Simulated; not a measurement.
Reactions of Ge$_{5}$H$_{12}$, SMILES `[GeH3][GeH2][GeH2][GeH2][GeH3]`.

Program: an electronic-structure code. Geometries: PBE0-D4/def2-TZVP. ΔE: electronic, gas phase. CCSD(T)/CBS adds triple-zeta CCSD(T) − MP2 to the extrapolated MP2 energy (def2 sets, frozen cores). This one scheme is used for every species, atoms too. DFT in def2-TZVPP. No spin–orbit coupling; open shells (•) take unrestricted orbitals. Spin–orbit coupling would lower the free atoms: clearly for Ge. Bonds to Ge are less sure, by a few kJ/mol each and by 10 to 20 or more in all where they break to atoms, as the def2 sets lack core-valence functions. Scalar relativity is left out up to krypton. One conformer a species, not always the lowest.

```
                                                                                                 reaction  ωB97M-V (kJ/mol)  CCSD/CBS(def2) (kJ/mol)  PBE-D4 (kJ/mol)  HF/CBS(def2) (kJ/mol)
   `[GeH3][GeH2][GeH2][GeH2][GeH3]` + `[OH][GeH2][F]` → `[F][GeH2][O][GeH3]` + `[GeH3][GeH2][GeH2][GeH3]`                 8                        7               21                    -25
                 `[GeH3][GeH2][GeH2][GeH2][GeH3]` + `NC=O` → `O=C[NH][GeH3]` + `[GeH3][GeH2][GeH2][GeH3]`                25                       24               37                      5
     `[GeH3][GeH2][GeH2][GeH2][GeH3]` + `N[SiH](O)F` → `O[SiH](F)[NH][GeH3]` + `[GeH3][GeH2][GeH2][GeH3]`                32                       32               43                     11
`[GeH3][GeH2][GeH2][GeH2][GeH3]` + `N=C1O[SiH2]1` → `[GeH3]/[N]=C1\O[SiH2]1` + `[GeH3][GeH2][GeH2][GeH3]`                30                       29               37                     10
      `[GeH3][GeH2][GeH2][GeH2][GeH3]` + `O[SiH](F)F` → `F[SiH](F)[O][GeH3]` + `[GeH3][GeH2][GeH2][GeH3]`                -1                       -1               13                    -36
                                                         `[GeH3][GeH2][GeH2][GeH2][GeH3]` → 5 Ge• + 12 H•              4395                     4442             4373                   3247
                   `[GeH3][GeH2][GeH2][GeH2][GeH3]` + `CCN` → `CC[NH][GeH3]` + `[GeH3][GeH2][GeH2][GeH3]`                42                       41               50                     23
                                 `[GeH3][GeH2][GeH2][GeH2][GeH3]` → `[GeH3][GeH2][GeH2][GeH3]` + `[GeH2]`               200                      205              212                    166
                                `[GeH3][GeH2][GeH2][GeH2][GeH3]` + H₂ → `[GeH3][GeH2][GeH2][GeH3]` + GeH₄                17                       17               26                    -17
```

Problem. Give the CCSD(T)/CBS values in the same order. (Best estimate.)

Solution. The calculation gave: 9, 25, 34, 29, 3, 4490, 42, 212, 23 kJ/mol.

Largest T1 diagnostic: 0.017, for `N=C1O[SiH2]1`.

Wall times of runs on species here (2 to 17 atoms): PBE-D4/def2-TZVPP single point (17 runs), 0.1 to 24 s each on 2 to 6 threads, plus one NVIDIA H100 GPU for 2 of the runs; B97M-V/def2-TZVPP single point (16 runs), 0.15 to 21 s each on 2 to 6 threads, plus one NVIDIA H100 GPU for 2 of the runs; CCSD(T)/def2-TZVPP single point (17 runs), 0.1 s to 6.3 min each on 2 to 6 threads, plus one NVIDIA H100 GPU for 6 of the runs; PBE0-D4/def2-TZVP vibrational analysis (15 runs), 0.15 s to 3.6 min each on 2 to 4 threads, plus one NVIDIA H100 GPU for 3 of the runs. They ran on various AMD EPYC and Arm Neoverse processors (where recorded). Some hosts and some GPUs were shared, so the times are rough. The program was a development build.
